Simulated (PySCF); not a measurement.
## A series of octahedral complexes of Different ions with NCH ligands

All values are computed with PySCF: state-averaged CASSCF of the d shell with SC-NEVPT2, spin-free X2C, triple-zeta basis on the metal and double-zeta on the ligands, mean-field spin-orbit coupling; DFT geometries.

| complex | point group | M–L / Å | L–M–L / ° (cis) | solvent |
| --- | --- | --- | --- | --- |
| [Ni(NCH)6]2+ | C2 | 2.06 | 90 | water |
| [Cr(NCH)6]3+ | C1 | 1.99 | 90 | water |
| [Ru(NCH)6]2+ | Oh | 2.00 | 90 | water |
| [Fe(NCH)6]2+ | Cs | 2.15 | 90 | water |
| [Cu(NCH)6]2+ | C2v | 2.02–2.29 | 90 | water |
| [V(NCH)6]2+ | Oh | 2.10 | 90 | water |
| [Mn(NCH)6]2+ | C1 | 2.23 | 90 | water |
| [Cr(NCH)6]2+ | C1 | 2.08–2.39 | 90 | water |
| [Co(NCH)6]2+ | C1 | 2.10 | 90 | water |

For [Ru(NCH)6]2+ the d shell alone is too small an active space: its values show what this model gives and aren't sound predictions.

Task: Rank by the spin-orbit constant ζ, lowest first.
A. [Mn(NCH)6]2+
B. [Cr(NCH)6]2+
C. [Ni(NCH)6]2+
D. [Ru(NCH)6]2+
E. [Cu(NCH)6]2+
F. [Fe(NCH)6]2+
G. [Cr(NCH)6]3+
H. [V(NCH)6]2+
I. [Co(NCH)6]2+

Result: H (164 cm⁻¹), B (230 cm⁻¹), G (256 cm⁻¹), A (311 cm⁻¹), F (404 cm⁻¹), I (516 cm⁻¹), C (649 cm⁻¹), E (807 cm⁻¹), D (957 cm⁻¹).

Task: What are the ground states and moments?

Result: 
```
     complex  shell  ground state (NEVPT2)  total orbital splitting (CASSCF fit) / cm⁻¹  μeff(300 K) / μB
[Ni(NCH)6]2+     d8         3B (from 3A2g)                                         8619              3.17
[Cr(NCH)6]3+     d3              4A2g-like                                        19165              3.85
[Ru(NCH)6]2+     d6                   1A1g                                        35742              0.36
[Fe(NCH)6]2+     d6        5A' (from 5T2g)                                         8692              5.67
[Cu(NCH)6]2+     d9         2B2 (from 2Eg)                                         9227              1.98
 [V(NCH)6]2+     d3                   4A2g                                        18036              3.86
[Mn(NCH)6]2+     d5              6A1g-like                                         8171              5.92
[Cr(NCH)6]2+     d4               5Eg-like                                        15465              4.88
[Co(NCH)6]2+     d7              4T1g-like                                         8730              5.25
```

In [Fe(NCH)6]2+ the next state lies within 300 cm⁻¹ of the lowest, inside the method's error, so which of them is lowest is undecided.

In [Ni(NCH)6]2+, [Cr(NCH)6]3+, [Fe(NCH)6]2+, [Cu(NCH)6]2+, [Mn(NCH)6]2+, [Cr(NCH)6]2+, [Co(NCH)6]2+ the symmetry is lower than cubic, so the total splitting isn't 10Dq alone: it holds the effect of the lower symmetry too.

Time and hardware: 9 timed runs behind this (inputs of 19 atoms) took 39 to 60 s of wall time each (median 48 s), on one thread of various Arm Neoverse and Intel Xeon processors. The hosts were shared with other jobs.
